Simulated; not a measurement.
Trial structure: [iminoborane]+ (intended: bonds B1–N2, B1–H3, N2–H4), bond B1-H3 stretched by 1.4 A.

```xyz
4

B      0.2319     0.0019     0.0065
N     -1.0068    -0.0275    -0.0307
H      2.7694     0.0570     0.0822
H     -1.9946    -0.0314    -0.0579
```
Charge +1, spin multiplicity 2.

Task: Describe the outcome of relaxing it with frozen-core CCSD(T)/6-31G, unrestricted.

Result: After 10 energy evaluations the energy has fallen by 103.3 kcal/mol and the intended bonds are there. Against the start: Newly counted as bonds: B1–H3 (2.54 → 1.18 Å). The end point (C∞v): minimum.

Final geometry:
Bond lengths (Å): B1–N2 1.333, B1–H3 1.177, N2–H4 1.022; angles (°): N2–B1–H3 180.0, B1–N2–H4 180.0.

At the end point <S²> of the reference = 0.77. This linear structure has bending modes that are not degenerate, as happens for one component of a Π or Δ state; one real determinant describes such a state only in part. The multiplicity was held at 2; other spin states were not compared, and one may lie lower. Bonds are judged by distance (1.2 times the sum of covalent radii, 1.32 for bridging hydrogen, 1.5 where pieces are held stiffly; atoms across a flat four-ring of two O, N, S or halogen bridges, and doubly bridged s-block atoms, are not joined).
